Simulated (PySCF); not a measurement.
B(F)3(OMe2) (C₂H₆BF₃O), SMILES COC.FB(F)F (of its parts, which are bonded in the computed structure), neutral, multiplicity 1.

Geometry: PBE-D3(BJ)/def2-SVP. The isomer is the one that the SMILES or the coordinates give; other isomers of the formula were not compared.

The numbers are results of PySCF with HF/def2-TZVP, not measurements.

Computed frontier levels, gap, dipole moment and polarisability:
```yaml
highest_occupied_level: -13.69 eV
lowest_empty_level: 3.34 eV
orbital_gap: 17.04 eV
dipole_moment: 5.37 D
quadrupole, principal values (traceless, Buckingham form, about the centre of nuclear charge): -5.46, 1.82, 3.65 D·Å
mean_static_polarisability: 41.4 bohr³ (6.13 Å³)
polarisability_principal_values: 37.7, 43.0, 43.4 bohr³
```
